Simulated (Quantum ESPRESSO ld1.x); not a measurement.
These are the eigenvalues of the occupied orbitals of an atom or ion with whole-number occupations (hartree). Method: scalar-relativistic Kohn-Sham, LDA (Slater exchange, Perdew-Zunger correlation), spin-unpolarised, spherical densities, point nucleus; computed with ld1.x of Quantum ESPRESSO 7.5.

1s: -3837.87
2s: -713.401
2p: -602.609
3s: -184.201
3p: -153.091
3d: -124.297
4s: -52.3152
4p: -42.1182
4d: -31.2567
4f: -19.5098
5s: -17.9466
5p: -14.7169
5d: -11.0807
6s: -8.49637

Which element is it, and in what charge state? The configuration may be excited.

Answer. Z = 88, radium, charge +14: Ra14+ in [Xe] 4f14 5d4 6s2. The list shows which subshells hold electrons but not how many an open one holds; the 1s level, -3837.9 hartree, gives Z - s = 87.6 by -(Z - s)^2/2, which with screening and relativity narrows Z to a few neighbours, and the depths of the outer levels then fix element, charge and occupations together.

The run behind this took 0.77 s on one thread (processor not recorded).
